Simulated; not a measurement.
## Interaction energy ladder

The pair of Cl⁻ (SMILES [Cl-], atom 1) and C₃H₆ (SMILES C1CC1, atoms 2–10), both closed shells, in one local arrangement (a lower one may exist), relaxed at PBE0-D4/def2-TZVPD:

Cl1  (2.131, -0.401, -2.263)
C2  (0.368, 0.364, 0.780)
C3  (-0.690, 0.576, -0.258)
C4  (-0.409, -0.803, 0.254)
H5  (1.392, 0.444, 0.432)
H6  (0.171, 0.700, 1.793)
H7  (-0.331, 0.788, -1.259)
H8  (-1.616, 1.058, 0.040)
H9  (-1.141, -1.269, 0.906)
H10  (0.125, -1.458, -0.425)
(Å)

Computed with an electronic-structure code (basis: def2-TZVPPD, with def2-QZVPPD for the basis limit); correlated methods freeze the cores. B3LYP uses VWN-RPA correlation. Extrapolation: Hartree–Fock as exp(−7.88 √X), correlation as X^−2.97. Interaction energies count from these two fragments, frozen as in the pair, with the counterpoise correction; negative means bound.

Question: What is the interaction energy by CCSD(T) at an estimated basis limit (MP2 extrapolated from triple and quadruple zeta, plus CCSD(T) − MP2 in triple zeta)? (An estimate is asked for; the value comes from the calculation.)

Answer: The calculation gives: -7.25 kcal/mol. Hartree–Fock alone gives -3.34 kcal/mol at the basis limit. It counts from the two fragments frozen as in the pair.

The same quantity by other methods in triple zeta, and each one's difference from that estimate:
```json
{"method": "PBE-D4", "E_int (kcal/mol)": "-7.82", "difference": "-0.58"}
{"method": "revPBE-D4", "E_int (kcal/mol)": "-8.21", "difference": "-0.97"}
{"method": "BLYP-D4", "E_int (kcal/mol)": "-7.50", "difference": "-0.25"}
{"method": "r2SCAN-D4", "E_int (kcal/mol)": "-7.31", "difference": "-0.06"}
{"method": "B97M-V", "E_int (kcal/mol)": "-7.36", "difference": "-0.12"}
{"method": "PBE0-D4", "E_int (kcal/mol)": "-7.45", "difference": "-0.21"}
{"method": "B3LYP-D4", "E_int (kcal/mol)": "-7.34", "difference": "-0.09"}
{"method": "HSE06-D4", "E_int (kcal/mol)": "-7.42", "difference": "-0.18"}
{"method": "wB97X-V", "E_int (kcal/mol)": "-6.99", "difference": "0.25"}
{"method": "wB97M-V", "E_int (kcal/mol)": "-7.18", "difference": "0.06"}
{"method": "B2PLYP", "E_int (kcal/mol)": "-5.71", "difference": "1.54"}
{"method": "HF", "E_int (kcal/mol)": "-3.31", "difference": "3.94"}
{"method": "MP2", "E_int (kcal/mol)": "-6.91", "difference": "0.34"}
{"method": "CCSD", "E_int (kcal/mol)": "-6.07", "difference": "1.17"}
{"method": "CCSD(T)", "E_int (kcal/mol)": "-6.63", "difference": "0.61"}
```
Differences are method less estimate.

Energy to bend the free fragments (PBE0-D4 minima) into their shapes in the pair, CCSD(T)/def2-TZVPPD: C₃H₆ 0.39 kcal/mol. This must be added to the interaction energy to get the binding energy from relaxed fragments.

Basis-set superposition shift (counterpoise-corrected less uncorrected): CCSD(T) 0.90; MP2 0.83; HF 0.06; PBE0-D4 0.09; wB97M-V 0.08 kcal/mol.

T1 diagnostic: at most 0.009.

For scale, one of the runs: CCSD(T)/def2-TZVPPD, 264 basis functions, launched by `dft run in.yaml --threads 4 --pin off --events-out ev --progress --plain --max-ram 9574MiB`. The run took 2.6 min on 4 CPU threads of an Arm Neoverse V1 (shared host), with 6.5 GiB of host memory at its peak.
